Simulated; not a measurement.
aluminum atom (Al), doublet.

Input for the program:
Input:
```yaml
crystal:
  periodic: [false, false, false]
  atoms:
    - {symbol: Al, position_ang: [0.00000000, 0.00000000, 0.00000000]}
basis:
  gaussian:
    orbitals: cc-pVTZ
magnetization: {spin_polarized: true, initial_magnetization: 1}
correlation: {method: ccsd}
```

What does this run give for the T1 diagnostic, MP2 correlation energy, number of basis functions, total energy, SCF-reference <S^2>?


The T1 diagnostic is 0.018 and the MP2 correlation energy comes out as -0.0359 Eh. The number of basis functions is 34 and the total energy is -241.9301 Eh. The SCF-reference <S^2> comes out as 0.770.
